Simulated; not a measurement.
An input meant for Cr2B2 (charge 0, singlet).

```yaml
crystal:
  periodic: [false, false, false]
  atoms:
    - {symbol: Cr, position_ang: [0.312531, 1.149653, 0.178085]}
    - {symbol: Cr, position_ang: [0.220368, -0.114676, -1.178715]}
    - {symbol: B, position_ang: [-1.013483, -0.289333, 0.338468]}
    - {symbol: B, position_ang: [0.480594, -0.745644, 0.662172]}
basis:
  gaussian: {orbitals: def2-SVP, final_grid: {core_spheres: 1, valence_spheres: 1, degree: 5}}
magnetization: {spin_polarized: true, initial_magnetization: 0}
hamiltonian: {xc: {name: wB97M-V}}
scf: {omitted_lower_state_checks: [starts]}
```

```sh
$ dft run in.yaml --threads 4 --pin off --events-out ev --progress --plain --max-ram 3916MiB
```

It prints (some lines left out):

```
Functional definition: wB97M-V
999 factors; integrals over basis functions are off by at most 9.4e-4 eV
209 factors; integrals over basis functions are off by at most 5.9e-5 eV
mean field evaluation 1: about -58157.3805 eV, gradient 5.7e1 eV
mean field evaluation 2: about -57943.2843 eV, gradient 2.0e2 eV
mean field evaluation 4: about -58171.6093 eV, gradient 1.1e1 eV
mean field evaluation 8: about -58145.0613 eV, gradient 9.8e0 eV
mean field evaluation 16: about -58145.6882 eV, gradient 1.2e-1 eV
mean field evaluation 32: about -58147.8294 eV, gradient 4.2e0 eV
mean field -58147.99206290 eV, -2136.8992941871 hartree, gradient 1.8e-5 eV, S^2 0.649697; 0 other end points of the search recorded, 0 dependent functions left out
reference -58147.99222429 eV, -2136.8993001180 hartree; 29, 29 occupied and 61, 61 virtual orbitals, 999 factors
Total energy: -58147.99222429 eV, -2136.8993001180 hartree
Checks for a lower state left out: starts
```

(1) What is wrong with this run?

Results:

(1) The integration grid is far too coarse. Self-consistency was reached. The result belongs to that input, not to the species as meant. The unrestricted singlet has broken spin symmetry (⟨S²⟩ up to 0.65).

The calculation behind this (4 atoms in its input) took 29 s on 4 threads of Arm Neoverse V1. The host was shared, so the time is rough. The program was a development build.
